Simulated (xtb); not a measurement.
C3H9SSi, charge -1, singlet, geometry from GFN2-xTB (a state made from the parent by changing its charge). Base run: xtb 6.7.1 with GFN2-xTB.

Input for xtb:
```
$ xtb mol.xyz --gfn 2 --chrg -1 --json

# file mol.xyz
14

C     -0.66527905     1.39158027    -1.26798844
Si    -0.03507884    -0.04241848    -0.15351759
C      1.43819436    -0.76993238    -1.15138511
C     -1.40188933    -1.38222373    -0.33324230
S      0.40325756     0.48763215     1.76479966
H     -0.88868398     1.07031541    -2.28394357
H     -1.56974025     1.82811284    -0.85120668
H      0.07778923     2.18330239    -1.32581044
H      1.82554760    -1.66085812    -0.66299329
H      1.16582809    -1.04088496    -2.17005435
H      2.25285442    -0.05177741    -1.20523852
H     -1.60814861    -1.63892436    -1.37095497
H     -2.33142107    -1.04009766     0.11535357
H     -1.11119842    -2.29398882     0.18299504
```

Variants of this job, named by their change:

```csv
change,ΔE vs base (mEh),HOMO-LUMO gap (eV),SCF cycles
base,0.000,5.64,13
etemp = 3000,-0.002,5.64,13
gbsa = water,(withheld),(withheld),13
acc = 1000,0.012,5.62,8
etemp = 10000,(withheld),(withheld),14
acc = 0.1,0.000,5.64,15
file = coord,0.000,5.64,13
```

Question: Some entries are withheld; supply them.

Answer: 
- gbsa = water, ΔE vs base (mEh): -78.050
- gbsa = water, HOMO-LUMO gap (eV): 5.72
- etemp = 10000, ΔE vs base (mEh): -12.188
- etemp = 10000, HOMO-LUMO gap (eV): 5.80

ALPB and GBSA are two models with their own fitted parameters for each solvent, which aren't always the measured dielectric constant.
